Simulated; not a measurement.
`B[SiH2][SiH](C)F` + `FBOCF` → `B[SiH2]OBF` + `C[SiH](F)CF`  (redistribution)

Computed with an electronic-structure code on PBE0-D4/def2-TZVP structures; ΔE is electronic, products minus reactants. CBS: MP2 limit from def2 TZ/QZ plus the TZ coupled-cluster correction, frozen cores. Functionals use def2-TZVPP. B3LYP here is the variant with VWN-RPA as its local correlation; programs differ in this. Each species was taken in one conformer, which may not be the lowest.

```
             level  ΔE (kJ/mol)  difference from CCSD(T)/CBS
            B2PLYP       -124.4                         -0.6
               PBE        -94.0                         29.8
            r2SCAN       -111.0                         12.8
             B3LYP       -120.7                          3.1
    MP2/def2-TZVPP       -127.9                         -4.1
SCS-MP2/def2-TZVPP       -130.5                         -6.7
   CCSD/def2-TZVPP       -123.3                          0.5
SCS-MP2/def2-QZVPP       -134.2                        -10.4
      HF/CBS(def2)       -141.1                        -17.3
     MP2/CBS(def2)       -133.1                         -9.3
       CCSD(T)/CBS       -123.8                            0
```

Largest T1 diagnostic among the species: 0.013.

In def2-TZVPP, CCSD(T) changes the Hartree–Fock value by +20.1 kJ/mol (the triples alone add +4.7 kJ/mol) and MP2 changes it by +10.8 kJ/mol. From PBE to PBE0 (25 % exact exchange), in def2-TZVPP and without D4, ΔE moves by −8.9 kJ/mol.

CCSD(T)/CBS has its own doubt, a few kJ/mol and more with outer-core shells, so smaller differences from it don't rank the levels.

Wall times of runs on species here (8 to 13 atoms): PBE0-D4/def2-TZVPP single point (4 runs), 2.3 to 4.8 s each; MP2/def2-QZVPP single point (4 runs), 20 to 30 s each; PBE0-D4/def2-TZVP relaxation (4 runs), 22 s to 1.9 min each; PBE0-D4/def2-TZVP vibrational analysis (3 runs), 1.8 to 2.9 min each; CCSD(T)/def2-TZVPP single point (4 runs), 2.4 to 3.1 min each. They ran on 2 to 4 threads of various AMD EPYC and Arm Neoverse processors (where recorded). Some hosts were shared, and the program was a development build.
